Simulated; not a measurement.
Reactions of C$_{2}$H$_{8}$SiSn (`[SnH3][CH]1C[SiH2]1`).

Calculated with an electronic-structure code (gas phase, PBE0-D4/def2-TZVP geometries, no zero-point term in ΔE). CCSD(T)/CBS adds triple-zeta CCSD(T) − MP2 to the extrapolated MP2 energy (def2 sets, frozen cores). This one scheme is used for every species, atoms too. Functionals use def2-TZVPP. Open shells (•) are unrestricted, without spin–orbit coupling. Spin–orbit coupling would lower the free atoms: a little for C, Si; strongly for Sn. def2 core potentials past Kr. Bonds to Sn are less sure, by a few kJ/mol each and by 10 to 20 or more in all where they break to atoms, as the def2 sets lack core-valence functions. One conformer a species, not always the lowest.

```csv
reaction,PBE-D4 (kJ/mol),CCSD(T)/CBS(def2) (kJ/mol)
`[SnH3][CH]1C[SiH2]1` → `C=C[SiH2][SnH3]`,-65,-67
`[SnH3][CH]1C[SiH2]1` + `[SiH3]S` → `[SiH3][S][SnH3]` + `C1C[SiH2]1`,-78,-74
`[SnH3][CH]1C[SiH2]1` + `OC(F)(F)F` → `FC(F)(F)[O][SnH3]` + `C1C[SiH2]1`,-47,-46
`[SnH3][CH]1C[SiH2]1` + CH₃OH → `C[O][SnH3]` + `C1C[SiH2]1`,-21,-18
`[SnH3][CH]1C[SiH2]1` → 2 C• + 8 H• + Si• + Sn•,3831,3827
`[SnH3][CH]1C[SiH2]1` + NH₃ → `NC1C[SiH2]1` + `[SnH4]`,61,79
`[SnH3][CH]1C[SiH2]1` → `[SiH3][SnH]1[CH2][CH2]1`,-79,-64
`[SnH3][CH]1C[SiH2]1` + `FCSC[SiH3]` → `FC[S][SnH3]` + `[SiH3]CC1C[SiH2]1`,-67,-63
`[SnH3][CH]1C[SiH2]1` + `N[SiH](O)F` → `N[SiH](F)[O][SnH3]` + `C1C[SiH2]1`,-43,-45
`[SnH3][CH]1C[SiH2]1` → `[SiH3][CH]1[CH2][SnH2]1`,-41,-32
```

Largest T1 diagnostic: 0.016, for `[SiH3][CH]1[CH2][SnH2]1`.

Wall times of runs on species here (4 to 15 atoms): PBE-D4/def2-TZVPP single point (19 runs), 0.71 to 4.6 s each; PBE0-D4/def2-TZVP vibrational analysis (13 runs), 7.5 s to 6 min each. They ran on 2 to 4 threads of various AMD EPYC, Arm Neoverse and Intel Xeon processors (where recorded). Some hosts were shared, and the program was a development build.
